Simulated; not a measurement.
Reactions of `[F][Al]([F])[Br]`.

Gas-phase electronic energies from the program, PBE0-D4/def2-TZVP geometries. CCSD(T)/CBS is the MP2 limit (def2-TZVPP, def2-QZVPP) plus CCSD(T) − MP2 in def2-TZVPP, frozen cores. This one scheme is used for every species, atoms too. Functionals use def2-TZVPP. No spin–orbit coupling; open shells (•) take unrestricted orbitals. Spin–orbit coupling would lower the free atoms: a little for Al, F; clearly for Br. def2 core potentials past Kr. For Br, I outer-core shells are correlated without core-valence functions, so the limit isn't a true one: a few kJ/mol of doubt a bond, and 10 to 20 or more in all where bonds break to atoms. Scalar relativity is left out up to krypton. Each species was taken in one conformer, which may not be the lowest.

| reaction | CCSD(T)/CBS(def2) (kJ/mol) |
| --- | --- |
| `[F][Al]([F])[Br]` + `CC` → `C[CH2][Al]([F])[F]` + HBr | 159 |
| `[F][Al]([F])[Br]` + H₂O → `[OH][Al]([F])[Br]` + H–F | 42 |
| `[F][Al]([F])[Br]` + CH₃OH → `C[O][Al]([F])[Br]` + H–F | ? |
| `[F][Al]([F])[Br]` → Al• + Br• + 2 F• | 1583 |
| `[F][Al]([F])[Br]` + HI → `[F][Al]([F])[I]` + HBr | 8 |
| `[F][Al]([F])[Br]` + H₂S → `[F][Al]([SH])[Br]` + H–F | 61 |
| `[F][Al]([F])[Br]` + H₂S → `[F][Al]([F])[SH]` + HBr | 43 |
| `[F][Al]([F])[Br]` + H–F → `[F][Al]([F])[F]` + HBr | -19 |
| `[F][Al]([F])[Br]` + `O[SiH3]` → `[F][Al]([F])[O][SiH3]` + HBr | ? |
| `[F][Al]([F])[Br]` + NH₃ → `[NH2][Al]([F])[Br]` + H–F | ? |

Problem. Fill in the missing values. (Estimate.)

Solution. The calculation gave: `[F][Al]([F])[Br]` + CH₃OH → `C[O][Al]([F])[Br]` + H–F: +41.7 kJ/mol; `[F][Al]([F])[Br]` + `O[SiH3]` → `[F][Al]([F])[O][SiH3]` + HBr: -1.8 kJ/mol; `[F][Al]([F])[Br]` + NH₃ → `[NH2][Al]([F])[Br]` + H–F: +79.7 kJ/mol.

Largest T1 diagnostic: 0.018, for Al•.

Wall times of runs on species here (2 to 10 atoms): PBE0-D4/def2-TZVPP single point (19 runs), 0.15 to 30 s each; PBE0-D4/def2-TZVP vibrational analysis (17 runs), 0.8 s to 2.2 min each. They ran on 2 to 4 threads of various AMD EPYC and Arm Neoverse processors (where recorded). Some hosts were shared, so the times are rough. The program was a development build.
